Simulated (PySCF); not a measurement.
**Two-component Hartree-Fock for Np⁸⁶⁺ (neptunium, charge +86)**

Start: [He] 2s2 2p3; 2p1/2 filled at m_j = -1/2, +1/2; 2p3/2 filled at m_j = +3/2. Calculated with PySCF 2.14 in an even-tempered Gaussian basis (16 s from 86 bohr⁻², ratio 2.4; 14 p from 110 bohr⁻², ratio 2.4; 5 d from 360 bohr⁻², ratio 2.6; 4 f from 550 bohr⁻², ratio 2.6): generalised Hartree-Fock with the X2C-1e Hamiltonian and a Gaussian nucleus; one run each with spin-orbit coupling (SO) switched off, then screened by Boettger's factors.

```csv
spinor shell,electrons,"ε, spin-free (eV)","ε, screened SO (eV)",weight of nominal j (screened SO),"rms radius, screened SO (bohr)"
1s1/2,2,-130079.2,-129921.8,1.000,0.0150
2s1/2,2,-32035.0,-31987.1,1.000,0.0593
2p1/2,2,-28433.4,-31499.4,1.000,0.0494
2p3/2,1,-28433.4,-27241.9,1.000,0.0583
```

```json
{"quantity": "E (hartree)", "spin-free": "-15528.17257", "screened SO": "-15716.85032"}
{"quantity": "M_J", "spin-free": "3/2", "screened SO": "3/2"}
{"quantity": "⟨J²⟩", "spin-free": "3.750", "screened SO": "3.750"}
{"quantity": "⟨L²⟩", "spin-free": "0.000", "screened SO": "2.663"}
{"quantity": "⟨S²⟩", "spin-free": "3.750", "screened SO": "1.456"}
```

Each row is a mean over spinors that exchange with the open shell spreads.

Breit and QED terms are absent; they matter most for the inner s and p1/2 levels.

Densities and radii are taken from the X2C orbitals without a picture-change correction, which distorts them close to the nucleus.

Without spin-orbit coupling the j labels of p, d and f shells carry no meaning; the spin-free column gives the mean over the occupied spinors of each nl shell.

Cost: of two timed runs behind this, the shorter took 3.3 s of wall time and the longer 7.9 s, on one thread of Intel Xeon Platinum 8375C. The hosts were shared, so the times are rough. Work shared with other runs, such as the integrals, isn't counted.
